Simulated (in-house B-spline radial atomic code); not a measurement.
The outermost shell (largest non-relativistic mean radius) with and without relativity; Dirac values are averaged over j. Computed with a radial B-spline atomic code at the basis-set limit: non-relativistic Hartree-Fock and Dirac-Hartree-Fock, averages of the configuration (point nuclei without relativity, finite nuclei with it).

| ion | configuration | outermost shell | radius non-relativistic (bohr) | radius Dirac (bohr) | radius change (%) | level non-relativistic (eV) | level Dirac (eV) | spin-orbit splitting (eV) |
| --- | --- | --- | --- | --- | --- | --- | --- | --- |
| O5+ | [He] 2s1 | 2s | 0.89424 | 0.89334 | -0.10092 | -137.883 | -138.01 | - |
| Sn5+ | [Kr] 4d9 | 4d | 1.0286 | 1.0341 | 0.53727 | -97.703 | -96.643 | 1.1997 |
| Hf5+ | [Xe] 4f13 | ? | ? | ? | ? | ? | ? | ? |
| Fm5+ | [Rn] 5f9 | ? | ? | ? | ? | ? | ? | ? |
| Ds5+ | [Rn] 5f14 6d5 | 6d | 1.57 | 1.5993 | 1.8664 | -69.902 | -67.01 | 3.159 |

Q: Fill in the row of Hf5+.

A: outermost shell: 5p; radius non-relativistic (bohr): 1.311; radius Dirac (bohr): 1.2679; radius change (%): -3.2883; level non-relativistic (eV): -98.980; level Dirac (eV): -102.21; spin-orbit splitting (eV): 9.2957.

Q: Fill in the row of Fm5+.

A: outermost shell: 6p; radius non-relativistic (bohr): 1.5557; radius Dirac (bohr): 1.455; radius change (%): -6.4713; level non-relativistic (eV): -85.187; level Dirac (eV): -91.849; spin-orbit splitting (eV): 19.462.

Run times: 10 timed runs behind this needed 0.03 to 1.9 s of wall time each (median 0.21 s), on one thread (processor not recorded).
